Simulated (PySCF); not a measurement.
MoCp(NO)2Me, C6H8MoN2O2 (singlet state).
Geometry (PBE0-D3(BJ)/def2-SVP, Å), atoms numbered from 1 in this order:
```xyz
19
C6H8MoN2O2 angstrom
Mo     0.219    0.319   -0.556
C      0.041    1.304    1.580
C      1.194    0.479    1.587
C      0.769   -0.874    1.438
C     -0.646   -0.874    1.342
C     -1.102    0.465    1.428
H      0.031    2.389    1.678
H      2.223    0.819    1.691
H      1.413   -1.752    1.408
H     -1.275   -1.753    1.211
H     -2.140    0.794    1.390
N      1.730    0.192   -1.538
O      2.767    0.140   -2.064
N     -0.445    1.668   -1.558
O     -0.873    2.608   -2.095
C     -0.850   -1.272   -1.573
H     -0.467   -2.262   -1.277
H     -0.722   -1.166   -2.660
H     -1.928   -1.230   -1.348
```

The calculation used PBE0-D3(BJ)/def2-SVP geometry optimisation, gas phase, def2 core potentials past Kr in PySCF.

Task: Which atoms are bound to Mo1, and at what distances?

Result: 8 atoms: N12 1.806 Å, N14 1.807 Å, C16 2.170 Å, C2 2.359 Å, C3 2.359 Å, C4 2.388 Å, C6 2.388 Å, C5 2.403 Å. The nearest atom not counted as bound is H18, at 2.74 Å.

Task: List the angles at Mo1, the widest 15.

Result: 
| angle | degrees | distance of the outer atoms (Å) |
| --- | --- | --- |
| C4–Mo1–N14 | 157.1 | 4.11 |
| C6–Mo1–N12 | 156.7 | 4.11 |
| C5–Mo1–N12 | 134.1 | 3.88 |
| C2–Mo1–C16 | 133.9 | 4.17 |
| C3–Mo1–C16 | 132.8 | 4.15 |
| C5–Mo1–N14 | 132.6 | 3.86 |
| C3–Mo1–N14 | 127.2 | 3.74 |
| C2–Mo1–N12 | 125.8 | 3.72 |
| C4–Mo1–N12 | 103.1 | 3.30 |
| C6–Mo1–N14 | 102.2 | 3.29 |
| C2–Mo1–N14 | 99.4 | 3.20 |
| C6–Mo1–C16 | 99.3 | 3.48 |
| C3–Mo1–N12 | 98.8 | 3.18 |
| C4–Mo1–C16 | 98.0 | 3.44 |
| N14–Mo1–C16 | 96.1 | 2.97 |

Task: Describe the arrangement about Mo1 in numbers.

Result: Angles from 34.4° to 157.1°. Some of the bound atoms are bonded to each other. The Mo–C distances aren't all alike: 2.170 to 2.403 Å.

Task: What are the other bond lengths?

Result: C2–C3 and 4 like bonds 1.421 Å; N12–O13, N14–O15 1.164 Å. (A selection.)

Task: Give some angles away from the centre.

Result: Mo1–C2–C3 72.5°, C3–C2–C6 108.0°, Mo1–C3–C2 72.5°, Mo1–N12–O13 173.7°.

Task: What are the rotational constants (commonest isotopes, rigid rotor)?

Result: A = 1208, B = 885.6, C = 747.8 MHz: an asymmetric top.

Point group: near Cs, missed by 0.12 Å at most; the miss may be what the optimiser left on a soft mode. Charge 0, singlet. No frequency check.

Cost: the PBE0-D3(BJ)/def2-SVP geometry optimisation behind this (19 atoms in its input) took 11 min (wall time) on one thread of Arm Neoverse V2, with a peak memory of 1.1 GiB. The host was shared with other jobs, which can slow a run.
